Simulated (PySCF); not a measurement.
Al(Me)2(NMe2), SMILES C[N](C)[Al]([CH3])[CH3], GFN2-xTB optimised geometry.

```
18

Al    -0.62     0.00     0.00
C     -1.56    -1.76     0.00
H     -2.64    -1.62    -0.01
H     -1.32    -2.37     0.88
H     -1.31    -2.37    -0.87
C     -1.56     1.76     0.00
H     -1.32     2.37    -0.88
H     -1.31     2.37     0.87
H     -2.64     1.62     0.01
N      1.19     0.00     0.00
C      2.00    -1.20     0.00
C      2.00     1.20    -0.01
H      2.64    -1.25    -0.88
H      2.64    -1.24     0.89
H      1.34    -2.07     0.01
H      2.64     1.25     0.88
H      2.64     1.24    -0.89
H      1.34     2.07    -0.01
```

Density from PBE0/def2-SVP run with PySCF at that geometry.

Minimum of the electron density along straight lines between bonded atoms, close to the bond critical point (lines longer than 1.1 times the sum of covalent radii, or with two minima, are not listed):

| bond | length / Å | ρ at the minimum / e bohr⁻³ | ∇²ρ there / e bohr⁻⁵ | position (fraction from the first atom) |
|---|---|---|---|---|
| Al1–C2 | 1.993 | 0.078 | 0.30 | 0.40 |
| C2–H3 | 1.094 | 0.265 | -0.91 | 0.62 |
| C2–H4 | 1.094 | 0.264 | -0.91 | 0.62 |
| C2–H5 | 1.094 | 0.264 | -0.91 | 0.62 |
| Al1–C6 | 1.993 | 0.078 | 0.30 | 0.40 |
| C6–H7 | 1.094 | 0.264 | -0.90 | 0.62 |
| C6–H8 | 1.094 | 0.264 | -0.91 | 0.62 |
| C6–H9 | 1.094 | 0.265 | -0.91 | 0.62 |
| Al1–N10 | 1.807 | ? | 0.62 | 0.42 |
| N10–C11 | 1.450 | 0.271 | -0.76 | 0.60 |
| N10–C12 | 1.450 | 0.271 | -0.76 | 0.60 |
| C11–H15 | 1.090 | 0.279 | -1.04 | 0.63 |
| C12–H17 | 1.098 | 0.274 | -0.99 | 0.62 |
| C12–H18 | 1.090 | 0.279 | -1.04 | 0.63 |

**Question.** Complete the blanks.

**Answer.** 
- Al1–N10, ρ at the minimum / e bohr⁻³: 0.089
